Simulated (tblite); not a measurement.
C7H7 (charge +1).
SMILES: `c1ccc[cH+]cc1`

Level: GFN2-xTB in tblite, geometry and Hessian alike; calculated harmonic values, unscaled, isolated species. The method is semi-empirical: single wavenumbers can be off by several per cent or more.

Harmonic wavenumbers (cm⁻¹): 154.9, 155.1, 416.4, 416.4, 518.3, 518.3, 635.1, 840.5, 840.5, 849.8, 850.0, 919.6, 955.5, 955.5, 973.7, 973.7, 1035.4, 1035.7, 1232.5, 1232.6, 1280.8, 1280.8, 1316.9, 1404.6, 1404.6, 1497.0, 1497.0, 1548.3, 1548.4, 3051.6, 3051.7, 3056.6, 3056.8, 3064.5, 3064.8, 3070.2.

A = 3790, B = 3788, C = 1894 MHz; mass 91.055 u (most abundant isotopes); point group D7h, symmetry number 14.

**Question.** Zero-point energy?

**Answer.** Half the sum of the wavenumbers: 24852 cm⁻¹ = 71.06 kcal/mol.

**Question.** Give the ideal-gas entropy at 298.15 K and 1 bar in the rigid-rotor, harmonic-oscillator model (classical rotation).

**Answer.** Translation 39.46, rotation 21.63, vibration 10.30: S = 71.4 cal/(mol K).

**Question.** And Cp and H(298.15 K) − H(0)?

**Answer.** Cp = 24.44 cal/(mol K), of which vibrations give 16.49 (their classical limit is 36 R = 71.5); H(298.15 K) − H(0) = 4.29 kcal/mol without the zero-point energy, 1.92 from vibrations.

**Question.** Which modes carry the vibrational entropy at 298.15 K?

**Answer.** 154.9 cm⁻¹: 2.61; 155.1 cm⁻¹: 2.61; 416.4 cm⁻¹: 0.90; 416.4 cm⁻¹: 0.90; 518.3 cm⁻¹: 0.61; 518.3 cm⁻¹: 0.61 cal/(mol K); the other 30 give 2.05 together.

**Question.** What must be added to the electronic energy to get the Gibbs energy at 298.15 K and 1 bar?

**Answer.** ZPE + [H(298.15 K) − H(0)] − T·S = 71.06 + 4.29 − 21.29 = 54.06 kcal/mol.

**Question.** How do the functions run with temperature in this model?

**Answer.** 
| T (K) | S (cal/(mol K)) | Cp (cal/(mol K)) | H − H(0) (kcal/mol) | G − H(0) (kcal/mol) | ln q(vib) |
| --- | --- | --- | --- | --- | --- |
| 100 | 54.0 | 11.1 | 0.91 | -4.49 | 0.23 |
| 200 | 63.3 | 16.8 | 2.28 | -10.38 | 0.97 |
| 300 | 71.5 | 24.6 | 4.34 | -17.12 | 1.96 |
| 500 | 87.8 | 39.6 | 10.83 | -33.07 | 4.47 |
| 800 | 109.8 | 53.7 | 25.02 | -62.80 | 8.81 |
| 1000 | 122.4 | 59.5 | 36.37 | -86.04 | 11.71 |

q(vib) and H(0) count from the zero-point level.

Hindered rotation and anharmonicity are outside this model.

On Arm Neoverse V2, one thread (shared host), this took 0.24 s of wall time. The figure is for the frequency step alone.
